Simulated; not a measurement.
System: C2H6BBrO2, net charge 0, singlet state. SMILES: O(C)B(Br)OC

Atoms: C1, O2, B3, Br4, O5, C6, H7, H8, H9, H10, H11, H12. Bonds: C1-O2, C1-H7, C1-H8, C1-H9, O2-B3, B3-Br4, B3-O5, O5-C6, C6-H10, C6-H11, C6-H12.

Optimised bond lengths (Å) and angles (degrees) of the C2v conformer, with both methyl groups syn to Br (other conformers were not compared), at several levels: HF/def2-TZVP with the program; PBE/def2-TZVP with the program; wB97X-V/def2-TZVP with the program.

| coordinate | HF/def2-TZVP | PBE/def2-TZVP | wB97X-V/def2-TZVP |
|---|---|---|---|
| C1-O2 | … | 1.428 | 1.422 |
| C1-H7 | … | 1.097 | 1.090 |
| C1-H8 | … | 1.100 | 1.093 |
| O2-B3 | … | 1.356 | 1.347 |
| B3-Br4 | … | 1.971 | 1.958 |
| B3-O5 | … | 1.356 | 1.347 |
| O5-C6 | … | 1.428 | 1.422 |
| O2-C1-H7 | … | 106.8 | 106.9 |
| O2-C1-H8 | … | 111.1 | 110.9 |

Question: Some entries are withheld; supply them.

Answer: 
- C1-O2, HF/def2-TZVP: 1.404
- C1-H7, HF/def2-TZVP: 1.079
- C1-H8, HF/def2-TZVP: 1.082
- O2-B3, HF/def2-TZVP: 1.329
- B3-Br4, HF/def2-TZVP: 1.981
- B3-O5, HF/def2-TZVP: 1.329
- O5-C6, HF/def2-TZVP: 1.404
- O2-C1-H7, HF/def2-TZVP: 107.1
- O2-C1-H8, HF/def2-TZVP: 111.0
